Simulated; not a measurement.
Results of a calculation; reference values are marked as such.
Task: The hassium ion Hs+, 107 electrons, occupied as [Rn] 5f14 6d5 7s2 (the NIST ground configuration). Code: a radial shooting solver on a logarithmic mesh with Libxc functionals. Model: scalar-relativistic Kohn-Sham, revPBE, spin-unpolarised, spherical densities, finite nucleus; Fermi nuclear charge, rms radius 5.97 fm (estimated from 0.836 A^(1/3) + 0.57 fm). Some entries of the table are withheld. Estimate them.

orbital  occ.  eigenvalue (eV)  <1/r> (bohr^-1)
1s          2        -174138.0            170.6
2s          2        -34828.05            40.31
2p          6        -26837.52              (1)
3s          2        -9240.081            14.50
3p          6        -7095.534            11.65
3d         10        -5689.054            10.56
4s          2        -2585.507            6.352
4p          6              (2)            5.268
4d         10        -1354.514            4.727
4f         14        -841.7780            4.376
5s          2        -647.8446            2.989
5p          6        -419.4495            2.477
5d         10        -228.2648            2.104
6s          2        -114.5509            1.320
6p          6         -56.9318            1.013
5f         14              (3)            1.629
7s          2         -15.6149           0.4858
6d          5         -14.0708           0.6570

Result: 
(1) 2p <1/r> (bohr^-1): 29.84
(2) 4p eigenvalue (eV): -1890.351
(3) 5f eigenvalue (eV): -52.9374

Cost: the calculation behind this needed 0.19 s of wall time on one thread (processor not recorded).
